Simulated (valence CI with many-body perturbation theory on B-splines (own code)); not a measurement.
Rg62+: calculated level list

Level of theory: relativistic CI+MBPT: three valence electrons over a frozen Dirac-Fock core [Kr] 4d10, a basis of 8 s, 8 p, 9 d, 9 f, 6 g, 3 h, 2 i functions for each j, with the one-electron correlation potential Σ1 (screened to all orders), the two-electron term Σ2, the three-electron term Σ3, Breit, model QED; selected single and double excitations, second order for the rest (own B-spline code, finite nucleus).

No measured spectrum was set against this ion. As an estimate, large intervals hold to a few tenths of a per cent, small ones and those within an open d or f shell to about a per cent. Core correlation moves these levels by up to 12000 cm⁻¹, and in measured spectra 5 to 20 % of such shifts remained as error; rates that hang on mixing are uncertain with them. Only levels of the ground parity were solved; by the run's estimate the other parity begins above the list, which can be wrong where configurations are misplaced. The start configuration was taken from a lighter ion of the sequence.

Levels 1 to 41 of 41, with energies above the lowest level, (4f5/2^3) J=9/2. "Leading %" is the weight of the configuration and term that name the level; weights of strongly mixed levels are sums over their largest components and can fall short. In the jj column 3d3/2^4 stands for four electrons in 3d with j = 3/2.

```tsv
No.	Configuration	Term	J	E (eV)	Leading %	Second component	Leading jj	g
1	4f³	⁴I°	9/2	0.00	54	36 % 4f³ ²H°	4f5/2^3 (99 %)	0.821
2	4f³	²D°	3/2	10.06	46	30 % 4f³ ⁴F°	4f5/2^3 (99 %)	0.815
3	4f³	²F°	5/2	16.70	40	37 % 4f³ ⁴G°	4f5/2^3 (98 %)	0.815
4	4f³	⁴I°	11/2	40.27	84	14 % 4f³ ²H°	4f5/2^2 4f7/2 (100 %)	0.975
5	4f³	²G°	9/2	45.24	35	33 % 4f³ ⁴I°	4f5/2^2 4f7/2 (99 %)	0.984
6	4f³	²K°	13/2	49.11	61	25 % 4f³ ⁴I°	4f5/2^2 4f7/2 (98 %)	0.986
7	4f³	⁴F°	5/2	49.31	63	23 % 4f³ ²D°	4f5/2^2 4f7/2 (100 %)	1.000
8	4f³	⁴S°	3/2	49.71	34	33 % 4f³ ⁴F°	4f5/2^2 4f7/2 (99 %)	1.229
9	4f³	²G°	7/2	49.72	54	24 % 4f³ ⁴G°	4f5/2^2 4f7/2 (100 %)	0.978
10	4f³	²L°	15/2	53.57	54	38 % 4f³ ²K°	4f5/2^2 4f7/2 (98 %)	1.000
11	4f³	⁴G°	7/2	54.61	55	21 % 4f³ ²F°	4f5/2^2 4f7/2 (98 %)	1.063
12	4f³	⁴D°	5/2	57.15	38	30 % 4f³ ²D°	4f5/2^2 4f7/2 (99 %)	1.069
13	4f³	⁴D°	1/2	57.21	66	34 % 4f³ ²P°	4f5/2^2 4f7/2 (100 %)	0.209
14	4f³	⁴D°	3/2	57.31	42	37 % 4f³ ²D°	4f5/2^2 4f7/2 (99 %)	1.029
15	4f³	²I°	11/2	57.56	45	43 % 4f³ ²H°	4f5/2^2 4f7/2 (99 %)	1.025
16	4f³	²H°	9/2	61.84	40	33 % 4f³ ²G°	4f5/2^2 4f7/2 (96 %)	1.045
17	4f³	²F°	7/2	77.61	44	32 % 4f³ ⁴D°	4f5/2^2 4f7/2 (92 %)	1.172
18	4f³	⁴I°	13/2	84.24	75	23 % 4f³ ²K°	4f5/2 4f7/2^2 (98 %)	1.056
19	4f³	²H°	9/2	89.66	41	36 % 4f³ ⁴F°	4f5/2 4f7/2^2 (99 %)	1.064
20	4f³	⁴I°	15/2	90.99	46	38 % 4f³ ²L°	4f5/2 4f7/2^2 (96 %)	1.070
21	4f³	²H°	11/2	91.14	62	21 % 4f³ ⁴G°	4f5/2 4f7/2^2 (98 %)	1.096
22	4f³	⁴F°	7/2	91.52	52	39 % 4f³ ²G°	4f5/2 4f7/2^2 (99 %)	1.071
23	4f³	⁴S°	3/2	92.99	42	28 % 4f³ ²D°	4f5/2 4f7/2^2 (99 %)	1.294
24	4f³	²D°	5/2	96.05	66	23 % 4f³ ⁴F°	4f5/2 4f7/2^2 (99 %)	1.162
25	4f³	⁴G°	9/2	96.08	53	27 % 4f³ ²H°	4f5/2 4f7/2^2 (98 %)	1.112
26	4f³	²P°	1/2	98.58	66	34 % 4f³ ⁴D°	4f5/2 4f7/2^2 (100 %)	0.431
27	4f³	²I°	11/2	98.75	39	31 % 4f³ ⁴G°	4f5/2 4f7/2^2 (99 %)	1.070
28	4f³	²I°	13/2	99.20	84	16 % 4f³ ²K°	4f5/2 4f7/2^2 (100 %)	1.043
29	4f³	²L°	17/2	100.30	100		4f5/2 4f7/2^2 (100 %)	1.048
30	4f³	²D°	3/2	101.52	45	42 % 4f³ ⁴D°	4f5/2 4f7/2^2 (99 %)	0.994
31	4f³	²F°	5/2	103.19	47	29 % 4f³ ⁴D°	4f5/2 4f7/2^2 (99 %)	0.961
32	4f³	⁴D°	7/2	105.17	45	29 % 4f³ ²F°	4f5/2 4f7/2^2 (93 %)	1.213
33	4f³	²G°	9/2	109.14	69	26 % 4f³ ²H°	4f5/2 4f7/2^2 (97 %)	1.051
34	4f³	²G°	7/2	112.96	47	43 % 4f³ ²F°	4f5/2 4f7/2^2 (96 %)	1.030
35	4f³	²F°	5/2	125.03	69	23 % 4f³ ²D°	4f5/2 4f7/2^2 (91 %)	0.944
36	4f³	⁴I°	15/2	130.78	46	45 % 4f³ ²K°	4f7/2^3 (97 %)	1.106
37	4f³	²G°	9/2	135.61	49	28 % 4f³ ⁴F°	4f7/2^3 (99 %)	1.121
38	4f³	²H°	11/2	139.05	50	36 % 4f³ ⁴G°	4f7/2^3 (98 %)	1.123
39	4f³	²D°	3/2	139.83	43	39 % 4f³ ²P°	4f7/2^3 (100 %)	1.110
40	4f³	²F°	5/2	150.55	43	41 % 4f³ ²D°	4f7/2^3 (91 %)	1.059
41	4f³	²F°	7/2	155.85	60	20 % 4f³ ²G°	4f7/2^3 (96 %)	1.114
```

The ionisation energy to 4f² ³H4 of the next ion comes out as 4035.4 eV. All 41 levels together are meant to be complete up to 162.08 eV.

Cost: the run behind this took 74 s on one thread of Intel Xeon 6975P-C (Granite Rapids). The host was shared with other jobs.
